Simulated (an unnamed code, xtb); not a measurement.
PBE against CCSD(T) for GeH2, multiplicity 1. Each level is taken at its own relaxed geometries (xtb for GFN1-xTB, GFN2-xTB; the unnamed code for the rest; where no basis is named, def2-TZVP; correlated levels with the program's default frozen cores; DFT functionals carry a dispersion term only where D3 is named; B3LYP without a tag has the VWN-RPA local term).

The structure compared is the lowest at CCSD(T) among those that both levels reach and that pass the checks made (modes over 15 cm⁻¹, clear bonding, no singlet with degenerate open orbitals and, where defined, T1 under 0.022 for singlets or 0.03 for open shells and <S²> within 0.1 of the pure value). Its geometry at PBE:

```xyz
3

Ge     0.0000     0.0000    -0.7597
H      1.1376     0.0000     0.3798
H     -1.1376     0.0000     0.3798
```
Charge 0, spin multiplicity 1.

```json
[
 {"quantity": "mean Ge–H bond (Å)", "GFN1-xTB": "1.541", "GFN2-xTB": "1.608", "B3LYP/6-31G*": "1.609", "PBE": "1.610", "r2SCAN0": "1.583", "CCSD(T)": "[?]"},
 {"quantity": "highest mode (cm⁻¹)", "GFN1-xTB": "1973", "GFN2-xTB": "1604", "B3LYP/6-31G*": "1889", "PBE": "1861", "r2SCAN0": "1979", "CCSD(T)": "[?]"},
 {"quantity": "harmonic zero-point energy (kcal/mol)", "GFN1-xTB": "6.99", "GFN2-xTB": "5.85", "B3LYP/6-31G*": "6.72", "PBE": "6.59", "r2SCAN0": "7.02", "CCSD(T)": "[?]"}
]
```

Estimate the withheld CCSD(T) values from the levels shown.


- mean Ge–H bond (Å), CCSD(T): 1.587
- highest mode (cm⁻¹), CCSD(T): 1967
- harmonic zero-point energy (kcal/mol), CCSD(T): 6.98

PBE − CCSD(T): mean Ge–H bond (Å) +0.023; highest mode (cm⁻¹) -107; harmonic zero-point energy (kcal/mol) -0.39.

The ab initio and DFT runs are restricted. Only some starts were tried; other isomers or loose complexes may lie lower. Modes are matched by rank, not by symmetry. 

CCSD(T) is a level with limits of its own, so these are differences from it and not errors. Atoms up to krypton are treated without relativity. Differences are taken before rounding.
CCSD(T): The log notes that the restricted HF determinant, a minimum among restricted ones, is lowered by spin polarisation, as is common in HF with low-lying triplets, stretched bonds or diradicals.
Bonds are judged by distance (1.2 times the sum of covalent radii, 1.32 for bridging hydrogen, 1.5 where pieces are held stiffly; atoms across a flat four-ring of two O, N, S or halogen bridges, and doubly bridged s-block atoms, are not joined).
